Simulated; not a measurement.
The tennessine ion Ts22+, 95 electrons, occupied as [Hg] 5f(5/2: 6, 7/2: 7) 6p(1/2: 2, 3/2: 0) (not the ground configuration). Calculated with a radial shooting solver on a logarithmic mesh with Libxc functionals: Dirac Kohn-Sham, PBE, spin-unpolarised, spherical densities, finite nucleus; Fermi nuclear charge, rms radius 6.13 fm (estimated from 0.836 A^(1/3) + 0.57 fm).

Radial electron density D(r) = 4 pi r^2 rho(r):

```
   r/bohr * D(r) (the largest magnitude, 242, reaches the edge; | marks zero)
0.0006522 |              *
 0.000863 |                   *
 0.001142 |                         *
 0.001511 |                               *
 0.001999 |                                     *
 0.002645 |                                            *
   0.0035 |                                                *
  0.00463 |                                                   *
 0.006127 |                                                 *
 0.008106 |                                              *
  0.01073 |                                          *
  0.01419 |                                         *
  0.01878 |                                              *
  0.02484 |                                                    *
  0.03287 |                                                    *
  0.04349 |                                              *
  0.05755 |                                              *
  0.07614 |                                                      *
   0.1007 |                                                   *
   0.1333 |                                       *
    0.175 |                                          *
   0.2315 |                                       *
   0.3063 |                      *
   0.4053 |                 *
   0.5363 |                *
   0.7096 |         *
   0.9388 |  *
    1.242 *
    1.644 *
    2.175 *
```

D(r) has 5 maxima, at r = 0.00482, 0.0282, 0.0831, 0.196, 0.457 bohr, and minima at 0.0126, 0.0498, 0.143, 0.389 bohr, inside which lie 2.35, 10.40, 30.26, 64.17 electrons.

Timing: the calculation behind this needed 0.25 s (wall time) on one thread (processor not recorded).
